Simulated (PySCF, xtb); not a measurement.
diethyl ether (C4H10O), SMILES C(OCC)C.

Geometry optimised at PBE0-D3(BJ)/def2-SVP. One conformer was computed; it need not be the lowest.

Computed with C-PCM-ωB97X/def2-SVP run with PySCF.

The values are the electrostatic part of the solvation free energy, E(continuum) − E(gas) at the gas-phase geometry, in a cavity of scaled van der Waals radii (PySCF's table); cavitation and dispersion terms are not included. In vacuum the orbital gap is 13.61 eV. The dipole moment in vacuum is 1.18 D.

Computed values in water (ε = 78.36), methanol (ε = 32.61), chlorobenzene (ε = 5.70):
| solvent | ε | ΔG(elec) (kcal/mol) | dipole (D) | gap (eV) |
|---|---|---|---|---|
| water | 78.36 | -2.5 | 1.61 | 13.86 |
| methanol | 32.61 | -2.5 | 1.60 | 13.85 |
| chlorobenzene | 5.70 | -2.1 | 1.52 | 13.81 |

For comparison, GFN2-xTB/ALPB(water) (xtb, at the GFN2-xTB geometry, all terms of that model) gives -1.6 kcal/mol.
